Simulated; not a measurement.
The numbers below are computed, except where a source is named.
Isoelectronic series with 32 electrons, each ion in its NIST ground configuration. Code: a radial shooting solver on a logarithmic mesh with Libxc functionals. Model: Dirac Kohn-Sham, LDA (Slater exchange, Perdew-Wang correlation), spin-unpolarised, spherical densities, finite nucleus; open shells fill j = l - 1/2 first; Fermi nuclear charge, rms radius of each element as measured or else 0.836 A^(1/3) + 0.57 fm. Total energies (hartree) and mean radii <r> (bohr) (* marks an orbital that is empty in some or all of the ions):

| ion | configuration | E (hartree) | 4d3/2* | 4p3/2* | 4p1/2 | 4s1/2 |
|---|---|---|---|---|---|---|
| Pm29+ | [Ar] 3d10 4s2 4p2 | -9588.7338 | 0.5415 | 0.5470 | 0.5294 | 0.5289 |
| Dy34+ | [Ar] 3d10 4s2 4p2 | -11506.6031 | 0.4758 | 0.4858 | 0.4675 | 0.4694 |
| Lu39+ | [Ar] 3d10 4s2 4p2 | -13628.0497 | 0.4244 | 0.4368 | 0.4176 | 0.4210 |
| Os44+ | [Ar] 3d10 4s2 4p2 | -15964.0388 | 0.3828 | 0.3966 | 0.3765 | 0.3808 |
| Tl49+ | [Ar] 3d10 4s2 4p2 | -18527.6779 | 0.3485 | 0.3630 | 0.3418 | 0.3467 |
| Rn54+ | [Ar] 3d10 4s2 4p2 | -21334.6098 | 0.3196 | 0.3344 | 0.3120 | 0.3174 |
| Pa59+ | [Ar] 3d10 4s2 4p2 | -24405.2601 | 0.2950 | 0.3099 | 0.2861 | 0.2917 |
| Cm64+ | [Ar] 3d10 4s2 4p2 | -27763.1360 | 0.2737 | 0.2884 | 0.2631 | 0.2690 |
| Md69+ | [Ar] 3d10 4s2 4p2 | -31439.4796 | 0.2551 | 0.2696 | 0.2427 | 0.2486 |
| Sg74+ | [Ar] 3d10 4s2 4p2 | -35473.4200 | 0.2386 | 0.2529 | 0.2241 | 0.2301 |

Timing: 10 timed runs behind this needed 0.09 to 0.1 s of wall time each (median 0.09 s), on one thread (processor not recorded).
